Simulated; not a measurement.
Reaction (substitution at a C–C bond): `C=CSCC` + `O[SiH](Cl)Cl` → `CO[SiH](Cl)Cl` + `C=CSC`

Calculated with an electronic-structure code (gas phase, PBE0-D4/def2-TZVP geometries, no zero-point term in ΔE). CCSD(T)/CBS adds triple-zeta CCSD(T) − MP2 to the extrapolated MP2 energy (def2 sets, frozen cores). This one scheme is used for every species. Functionals use def2-TZVPP. Each species was taken in one conformer, which may not be the lowest.

```tsv
species	ωB97M-V energy (Eh)
`C=CSCC`	-555.36941
`O[SiH](Cl)Cl`	-1286.46935
`CO[SiH](Cl)Cl`	-1325.75574
`C=CSC`	-516.06152
```

(1) Work out ΔE.

Largest T1 diagnostic among the species: 0.011.

Answers

(1) ΔE = (-1325.75574) + (-516.06152) − (-555.36941) − (-1286.46935) = 0.02150 Eh = +13.5 kcal/mol. CCSD(T)/CBS gives +14.5 kcal/mol.

In def2-TZVPP, CCSD(T) changes the Hartree–Fock value by +4.2 kcal/mol (the triples alone add +0.5 kcal/mol) and MP2 changes it by +5.7 kcal/mol.

Wall times of runs on species here: PBE0-D4/def2-TZVP vibrational analysis (2 runs), 2.3 to 3 min each. They ran on 2 to 4 threads of Arm Neoverse V1 (where recorded). Some shared hosts; development build.
